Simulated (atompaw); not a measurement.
**LDA (PW92) PAW (atompaw) dataset for N, scalar-relativistic all-electron reference.**

* Element: N (Z = 7)
* Generator: atompaw 4.2.0.5
* Type: PAW
* Functional: LDA (PW92)
* Relativity: scalar-relativistic
* Frozen core: [He]
* Valence charge: 5
* Reference configuration: 2s2 2p2.5 (charge +0.5)
* Partial waves: 2s (bound): rc 0.80 bohr; 2s channel at 0.5 Ry: rc 0.80 bohr; 2p (bound): rc 1.60 bohr; 2p channel at 2.85 Ry: rc 1.60 bohr; 3d channel at 0.15 Ry: rc 1.60 bohr; 3d channel at 2.3 Ry: rc 1.60 bohr
* Local potential: troulliermartins scheme with l = 3 at 0.5 Ry, radius 1.55 bohr
* Core correction: smooth core density matched at 1.00 bohr
* Augmentation charge: sinc compensation charge, radius 1.55 bohr; PAW radius 1.60 bohr; waves and projectors: custom rrkj gramschmidtortho

(1) Estimate the cutoffs (Ry, on a coarse ladder) from which the occupation-weighted sum of valence levels, in a spherical-Bessel basis at the reference potential, stays within 10 and 1 mRy of its value at 400 Ry.

(2) What does a ghost test show?

(3) Is the overlap operator S = 1 + Σ q|β⟩⟨β| positive definite (Bessel basis up to 400 Ry)?

(4) Which valence shell sets the plane-wave cutoff?

## Answers

(1) 50 Ry and 70 Ry.

(2) No extra level below or beside the all-electron valence levels (s, p, d, f tested).

(3) Yes: its lowest eigenvalue is 0.33 (p channel).

(4) 2s: its level needs 60 Ry to come within 1 mRy, against 30 Ry for 2p.

Cost: the atompaw run behind this needed 0.62 s of wall time on one thread (processor not recorded).
